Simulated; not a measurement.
Consider the hydrogenolysis of a C–Sb bond: `CB[CH2][SbH2]` + H₂ → `CBC` + `[SbH3]`.

Program: an electronic-structure code. Geometries: PBE0-D4/def2-TZVP. ΔE: electronic, gas phase. CBS: MP2 limit from def2 TZ/QZ plus the TZ coupled-cluster correction, frozen cores. This one scheme is used for every species. Functionals use def2-TZVPP. B3LYP here is the variant with VWN-RPA as its local correlation; programs differ in this. Elements past krypton have def2 core potentials. For Sb outer-core shells are correlated without core-valence functions, which leaves a few kJ/mol of doubt a bond. Each species was taken in one conformer, which may not be the lowest.

`CB[CH2][SbH2]`:

Cartesian coordinates in Å:
```
C 1.186 -0.197 -0.984
B 0.155 -0.788 0.035
C -1.327 -0.387 0.061
Sb -1.153 1.240 1.530
H 2.128 0.095 -0.512
H 1.451 -1.005 -1.681
H 0.813 0.640 -1.579
H 0.527 -1.605 0.837
H -1.740 0.099 -0.825
H -2.042 -1.078 0.503
H -0.343 2.292 0.454
H 0.345 0.694 2.160
```

H₂:

```xyz
2

H     0.355    0.058   -0.100
H    -0.355   -0.058    0.100
```

`CBC`:

Cartesian coordinates in Å:
```
C -1.311 0.263 0.347
B -0.019 -0.565 0.080
C 1.323 0.068 -0.393
H -1.379 0.358 1.443
H -2.230 -0.250 0.049
H -1.304 1.277 -0.058
H -0.060 -1.757 0.247
H 2.210 -0.409 0.033
H 1.391 1.152 -0.273
H 1.379 -0.136 -1.474
```

`[SbH3]`:

Cartesian coordinates in Å:
```
Sb -0.397 0.133 -0.587
H 0.548 -1.271 -0.363
H -1.030 0.010 0.994
H 0.879 1.129 -0.044
```

| level | ΔE (kJ/mol) | difference from CCSD(T)/CBS |
| --- | --- | --- |
| PBE-D4 | -8.6 | -3.6 |
| B3LYP-D4 | -16.7 | -11.7 |
| HF/def2-TZVPP | -55.3 | -50.3 |
| MP2/def2-TZVPP | 2.1 | 7.1 |
| SCS-MP2/def2-TZVPP | -8.9 | -3.9 |
| CCSD/def2-TZVPP | -20.3 | -15.3 |
| CCSD(T)/def2-TZVPP | -11.2 | -6.2 |
| HF/def2-QZVPP | -54.6 | -49.6 |
| MP2/def2-QZVPP | 6.0 | 11.0 |
| SCS-MP2/def2-QZVPP | -5.6 | -0.6 |
| CCSD(T)/CBS | -5.0 | 0 |

Largest T1 diagnostic among the species: 0.014.

In def2-TZVPP, CCSD(T) changes the Hartree–Fock value by +44.1 kJ/mol (the triples alone add +9.1 kJ/mol) and MP2 changes it by +57.5 kJ/mol. From PBE to PBE0 (25 % exact exchange), in def2-TZVPP and without D4, ΔE moves by −5.4 kJ/mol. The D4 term adds +16.4 kJ/mol with B3LYP and +8.9 kJ/mol with PBE0; it sums over pairs of atoms, weighted by their polarisabilities, and B3LYP, whose exchange is more repulsive, gets the larger term.

CCSD(T)/CBS has its own doubt, a few kJ/mol and more with outer-core shells, so smaller differences from it don't rank the levels.

Wall-clock times of runs on species here (2 to 12 atoms): PBE-D4/def2-TZVPP single point (4 runs), 0.1 to 2.5 s each on 2 to 4 threads; PBE0-D4/def2-TZVPP single point (4 runs), 0.05 to 3 s each on 2 to 4 threads; PBE0-D4/def2-TZVP vibrational analysis (3 runs), 0.15 to 88 s each on 2 threads; CCSD(T)/def2-QZVPP single point (2 runs), 0.15 to 8.5 s each on 2 threads; MP2/def2-QZVPP single point (2 runs), 18 to 23 s each on 2 to 4 threads; CCSD(T)/def2-TZVPP single point (4 runs), 0.1 s to 2 min each on 2 to 4 threads. The processor was Intel Xeon Platinum 8488C (where recorded). Some hosts were shared, so the times are rough. The program was a development build.
